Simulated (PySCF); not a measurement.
NICS in one family of compounds.

NICS is the negative of the GIAO shielding at a point without a nucleus: at the ring centre (0) and 1 Å above and below it (1); zz is the component along the ring normal. Level: GIAO PBE0/pcSseg-1 (PySCF, non-relativistic, gas phase) on the GFN2-xTB geometries, one conformer each. Atom numbers follow the mapped SMILES.

Question: Order these rings by mean NICS(1)zz, lowest (most negative) first (ppm).
A. ring C3–N4–O5–C6–C7 in `[CH3:1][CH2:2][c:3]1[n:4][o:5][cH:6][c:7]1[O:8][SiH3:9]`
B. ring C4–N5–O6–C7–C8 in `[CH3:1][CH2:2][O:3][c:4]1[n:5][o:6][cH:7][c:8]1[O:9][SiH3:10]`
C. ring C3–N4–O5–C6–C7 in `[CH3:1][SiH2:2][c:3]1[n:4][o:5][cH:6][c:7]1[O:8][SiH3:9]`

Answer: C (-25.9), A (-24.6), B (-21.6).

| SMILES | ring | NICS(0) | NICS(1) | NICS(1)zz | HOMA | rms pucker (Å) | ring atoms with four or more neighbours |
| --- | --- | --- | --- | --- | --- | --- | --- |
| C[SiH2]c1nocc1O[SiH3] | 5-membered ring with N and O; formal bonds all aromatic | -12.3 | -10.9 | -25.9 | 0.57 | 0.00 | 0 |
| CCc1nocc1O[SiH3] | 5-membered ring with N and O; formal bonds all aromatic | -12.3 | -10.6 | -24.6 | 0.55 | 0.00 | 0 |
| CCOc1nocc1O[SiH3] | 5-membered ring with N and O; formal bonds all aromatic | -13.0 | -9.6 | -21.6 | 0.50 | 0.00 | 0 |

NICS(0) gives another order. The isotropic NICS(1) gives the same order. HOMA uses Krygowski's 1993 parameters. NICS(1) and NICS(1)zz are means over the two faces.

Time and hardware: 3 timed runs behind this (PBE0/pcSseg-1 NMR shielding; inputs of 18 to 19 atoms) took 73 to 85 s of wall time each, on one thread of Arm Neoverse N1. The hosts were shared with other jobs, which can slow a run.
